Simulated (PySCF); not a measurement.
Someone meant to run BHANDHLYP/cc-pVDZ, TDA (PySCF) on HS₂, doublet, geometry from GFN2-xTB.

Input for PySCF:
```python
from pyscf import gto, scf, dft, tdscf

mol = gto.M(
    atom='''
S     0.917614   -0.437452   -0.023337
S    -0.813241    0.473630    0.021126
H    -1.669971   -0.578846    0.035370
''',
    basis='cc-pvdz',
    charge=0,
    spin=1,
    verbose=4,
)

mf = dft.UKS(mol)
mf.xc = 'bhandhlyp'
mf.kernel()
td = mf.TDA()
td.nstate = 5
td.kernel()
td.analyze()
```

What the program printed (banner, timings and long lists left out):

```
PySCF version 2.14.0

[INPUT] verbose = 4
[INPUT] num. atoms = 3
[INPUT] num. electrons = 33
[INPUT] charge = 0
[INPUT] spin (= nelec alpha-beta = 2S) = 1
[INPUT] symmetry False subgroup None
[INPUT] Mole.unit = angstrom
[INPUT] Symbol           X                Y                Z      unit          X                Y                Z       unit  Magmom
[INPUT]  1 S      0.917614000000  -0.437452000000  -0.023337000000 AA    1.734039148067  -0.826664472643  -0.044100538569 Bohr   0.0
[INPUT]  2 S     -0.813241000000   0.473630000000   0.021126000000 AA   -1.536802763267   0.895030984378   0.039922354108 Bohr   0.0
[INPUT]  3 H     -1.669971000000  -0.578846000000   0.035370000000 AA   -3.155787825966  -1.093860408300   0.066839613026 Bohr   0.0

nuclear repulsion = 78.7455490236846
number of shells = 13
number of NR pGTOs = 89
number of NR cGTOs = 41
basis = cc-pvdz
ecp = {}

******** <class 'pyscf.dft.uks.UKS'> ********
method = UKS
initial guess = minao
damping factor = 0
level_shift factor = 0
DIIS = <class 'pyscf.scf.diis.CDIIS'>
diis_start_cycle = 1
diis_space = 8
diis_damp = 0
SCF conv_tol = 1e-09
SCF conv_tol_grad = None
SCF max_cycles = 50
direct_scf = True
direct_scf_tol = 1e-13
number electrons alpha = 17  beta = 16
XC library pyscf.dft.libxc version 7.1.2
    S. Lehtola, C. Steigemann, M. J. T. Oliveira, and M. A. L. Marques,  SoftwareX 7, 1–5 (2018)
XC functionals = bhandhlyp
    A. D. Becke,  J. Chem. Phys. 98, 1372 (1993)
    Defined through Gaussian implementation.
radial grids:
    Treutler-Ahlrichs [JCP 102, 346 (1995); DOI:10.1063/1.469408] (M4) radial grids

becke partition: Becke, JCP 88, 2547 (1988); DOI:10.1063/1.454033
pruning grids: <function nwchem_prune>
grids dens level: 3
symmetrized grids: False
atomic radii adjust function: <function treutler_atomic_radii_adjust>
small_rho_cutoff = 0
Set gradient conv threshold to 3.16228e-05
tot grids = 47568
init E= -797.084124344756

cycle= 1 E= -796.93367565414  delta_E= 0.15  |g|= 0.162  |ddm|= 1.21
cycle= 2 E= -796.937875767161  delta_E= -0.0042  |g|= 0.176  |ddm|= 0.377
cycle= 3 E= -796.958409078131  delta_E= -0.0205  |g|= 0.018  |ddm|= 0.194
cycle= 4 E= -796.959001204557  delta_E= -0.000592  |g|= 0.0118  |ddm|= 0.0365
cycle= 5 E= -796.959205591881  delta_E= -0.000204  |g|= 0.0044  |ddm|= 0.0199
cycle= 6 E= -796.95927287375  delta_E= -6.73e-05  |g|= 0.00199  |ddm|= 0.0154
cycle= 7 E= -796.959283799722  delta_E= -1.09e-05  |g|= 0.000439  |ddm|= 0.00741
cycle= 8 E= -796.959284235041  delta_E= -4.35e-07  |g|= 9.36e-05  |ddm|= 0.0016
cycle= 9 E= -796.959284245668  delta_E= -1.06e-08  |g|= 4.13e-05  |ddm|= 0.000175
cycle= 10 E= -796.959284247613  delta_E= -1.94e-09  |g|= 1.18e-05  |ddm|= 6.63e-05
cycle= 11 E= -796.959284247911  delta_E= -2.98e-10  |g|= 5.38e-06  |ddm|= 3.41e-05
Extra cycle  E= -796.959284247951  delta_E= -4e-11  |g|= 3.98e-06  |ddm|= 1.21e-05
converged SCF energy = -796.959284247951  <S^2> = 0.75548796  2S+1 = 2.0054805
<class 'pyscf.tdscf.uks.TDA'> does not have attributes  nstate

******** <class 'pyscf.tdscf.uks.TDA'> for <class 'pyscf.dft.uks.UKS'> ********
nstates = 3
deg_eia_thresh = 1.000e-03
wfnsym = None
conv_tol = 1e-05
eigh lindep = 1e-12
eigh level_shift = 0
eigh max_cycle = 100

Excitation energies (eV)
[1.0976295  4.20768497 4.74918472]

** Excitation energies and oscillator strengths **
Excited State   1:      1.09763 eV   1129.56 nm  f=0.0000
      16b ->   17b     -0.99471
Excited State   2:      4.20768 eV    294.66 nm  f=0.0689
      14a ->   18a     -0.14000
      14b ->   18b     -0.10983
      15b ->   17b      0.96379
Excited State   3:      4.74918 eV    261.06 nm  f=0.0011
      17a ->   18a     -0.12712
      13b ->   17b      0.10931
      14b ->   17b      0.97802

** Transition electric dipole moments (AU) **
state          X           Y           Z        Dip. S.      Osc.
  1        -0.0009      0.0002     -0.0394      0.0016      0.0000
  2         0.7304     -0.3670     -0.0187      0.6685      0.0689
  3         0.0022     -0.0005      0.0971      0.0094      0.0011

** Transition velocity dipole moments (imaginary part, AU) **
state          X           Y           Z        Dip. S.      Osc.
  1         0.0001     -0.0000      0.0051      0.0000      0.0004
  2        -0.0136      0.0210      0.0004      0.0006      0.0027
  3         0.0001     -0.0000      0.0045      0.0000      0.0001

** Transition magnetic dipole moments (imaginary part, AU) **
state          X           Y           Z
  1         0.8602     -0.3503     -0.0216
  2        -0.0011      0.0002     -0.0474
  3         0.4955      0.9421     -0.0065
```

Question: Why isn't this the intended calculation, and what should change?

Answer: td.nstate is no attribute, so the default of three states ran. The run ends without an error and gives excitation energies of 1.10, 4.21, 4.75 eV, where the correct input gives 1.10, 4.21, 4.75, 4.81, 4.92 eV. Mend: td.nstates.
```diff
 td = mf.TDA()
-td.nstate = 5
+td.nstates = 5
 td.kernel()
```
